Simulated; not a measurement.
Species: Md14+. Configuration: [Hg] 5f6 6p1.

Calculated with a radial shooting solver on a logarithmic mesh with Libxc functionals: scalar-relativistic Kohn-Sham, BLYP, spin-polarised, spherical densities, finite nucleus; open shells are filled with parallel spins first (spin-orbit coupling, left out, can overturn this in heavy ions); Fermi nuclear charge, rms radius 5.89 fm (estimated from 0.836 A^(1/3) + 0.57 fm).

Energy parts (hartree):
| part | energy |
|---|---|
| total | -35552.0850 |
| kinetic | 43696.8443 |
| electron-nucleus | -90872.4976 |
| Hartree | 12175.3212 |
| exchange-correlation | -551.7528 |

Orbitals (lengths in bohr, moments of r in powers of bohr; r(90%) holds 90 % of the orbital's charge):
\begin{tabular}{lrrrr}
orbital & occ. & eigenvalue (hartree) & <1/r> & r(90%) \\ \hline
1s up & 1 & -5383.550 & 146.7 & 0.0221 \\
1s down & 1 & -5383.547 & 146.7 & 0.0221 \\
2s up & 1 & -1052.694 & 34.66 & 0.0777 \\
2s down & 1 & -1052.691 & 34.66 & 0.0777 \\
2p up & 3 & -844.2414 & 27.27 & 0.0779 \\
2p down & 3 & -844.2371 & 27.27 & 0.0779 \\
3s up & 1 & -280.8869 & 12.64 & 0.189 \\
3s down & 1 & -280.8364 & 12.64 & 0.189 \\
3p up & 3 & -224.2223 & 10.60 & 0.202 \\
3p down & 3 & -224.1682 & 10.60 & 0.202 \\
3d up & 5 & -181.9583 & 9.713 & 0.190 \\
3d down & 5 & -181.9149 & 9.714 & 0.190 \\
4s up & 1 & -82.49145 & 5.547 & 0.392 \\
4s down & 1 & -82.45801 & 5.546 & 0.392 \\
4p up & 3 & -64.03604 & 4.744 & 0.432 \\
4p down & 3 & -64.00748 & 4.744 & 0.432 \\
4d up & 5 & -47.92874 & 4.278 & 0.457 \\
4d down & 5 & -47.89644 & 4.278 & 0.456 \\
4f up & 7 & -31.77048 & 3.940 & 0.458 \\
4f down & 7 & -31.72093 & 3.941 & 0.457 \\
5s up & 1 & -26.50776 & 2.588 & 0.777 \\
5s down & 1 & -26.35716 & 2.597 & 0.775 \\
5p up & 3 & -20.49296 & 2.207 & 0.882 \\
5p down & 3 & -20.30867 & 2.215 & 0.880 \\
5d up & 5 & -14.81362 & 1.893 & 1.01 \\
5d down & 5 & -14.60728 & 1.899 & 1.01 \\
5f up & 6 & -9.37141 & 1.522 & 1.25 \\
5f down & 0 & -9.15402 & 1.524 & 1.25 \\
6s up & 1 & -10.88286 & 1.263 & 1.49 \\
6s down & 1 & -10.68181 & 1.255 & 1.50 \\
6p up & 1 & -8.93510 & 1.085 & 1.70 \\
6p down & 0 & -8.76444 & 1.072 & 1.72 \\
\end{tabular}

The highest occupied level is 6p up at -243.14 eV. The configuration is held as typed, so some empty levels lie below it. The electron density at the nucleus is 1.497e+07 e/bohr^3 (large components only). The density falls to 0.001 e/bohr^3 at r = 2.27 bohr. Summed over all electrons, <r^2> = 21.68 bohr^2, which gives a Langevin (diamagnetic) susceptibility term of -17.2 x 10^-6 cm^3/mol. For comparison, the ionisation energy in NIST's Atomic Spectra Database is 282 eV (theoretical). In exact Kohn-Sham theory the highest level is minus the ionisation energy, but local and semilocal functionals leave it too shallow, through self-interaction and a potential that decays too fast; potentials with the right tail come closer.

Run time: the calculation behind this took 0.25 s of wall time on one thread (processor not recorded).
